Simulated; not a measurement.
Correlation energies from several functionals, in hartree. Species: Bi [Hg] 6p3; In3+ [Kr] 4d10; Hg2+ [Xe] 4f14 5d10. Method: non-relativistic Kohn-Sham, LDA (Slater exchange, Perdew-Wang correlation), spin-polarised, spherical densities, point nucleus; computed with a radial shooting solver on a logarithmic mesh with Libxc functionals. Every spin shell is full or empty, so the densities are truly spherical. Functionals are evaluated on that one density, not self-consistently.

functional       Bi     In3+     Hg2+
PW92        -8.6279  -4.5277  -8.2424
VWN5        -8.6632  -4.5478  -8.2761
PZ          -8.6341  -4.5256  -8.2488
Wigner      -4.4171  -2.4849  -4.2435
Chachiyo    -8.5334  -4.4692  -8.1529
PBE         -5.0904  -2.5196  -4.8559
LYP         -4.4773  -2.3859  -4.2864
P86         -5.7209  -2.8471  -5.4468
PW91        -5.4594  -2.7240  -5.2086
OP (B88)    -4.3862  -2.3331  -4.2139
revTPSS     -5.1296  -2.5486  -4.8920
SCAN        -5.1244  -2.4982  -4.8775
B95         -6.3092  -3.0789  -6.0269
Tao-Mo      -4.9753  -2.4346  -4.7484

Timing: 3 timed runs behind this took 0.28 to 0.43 s of wall time each, on one thread of Arm Neoverse N1. The hosts were shared with other jobs.
